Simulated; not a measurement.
Consider the substitution at a C–O bond: `C#COC=O` + `NBN` → `NBNC=O` + `C#CO`.

Gas-phase electronic energies from the program, PBE0-D4/def2-TZVP geometries. CCSD(T)/CBS adds triple-zeta CCSD(T) − MP2 to the extrapolated MP2 energy (def2 sets, frozen cores). This one scheme is used for every species. DFT in def2-TZVPP. One conformer a species, not always the lowest.

```
  species  PBE0 energy (Eh)
`C#COC=O`        -265.67865
    `NBN`        -137.33809
 `NBNC=O`        -250.59529
   `C#CO`        -152.42995
```

Work out ΔE.

ΔE = (-250.59529) + (-152.42995) − (-265.67865) − (-137.33809) = -0.00850 Eh = -5.3 kcal/mol. CCSD(T)/CBS gives -4.0 kcal/mol.

Largest T1 diagnostic among the species: 0.016.

From r2SCAN to r2SCAN0 (25 % exact exchange), in def2-TZVPP and without D4, ΔE moves by −0.7 kcal/mol. In def2-TZVPP, CCSD(T) changes the Hartree–Fock value by +1.4 kcal/mol (the triples alone add +0.3 kcal/mol) and MP2 changes it by +1.6 kcal/mol. Leaving LDA and LC-ωPBE aside and taking each functional with its dispersion term where it has one, the values, not all of them listed here, spread over 1.7 kcal/mol, from HSE06-D4 to BLYP-D4.

Wall-clock times of runs on species here (5 to 10 atoms): HSE06-D4/def2-TZVPP single point, 2.7 s on 2 threads; PBE0-D4/def2-TZVP vibrational analysis (3 runs), 10 s to 4.6 min each on 2 to 4 threads. They ran on Arm Neoverse N1 or Arm Neoverse V2 (where recorded). Some hosts were shared, so the times are rough. The program was a development build.
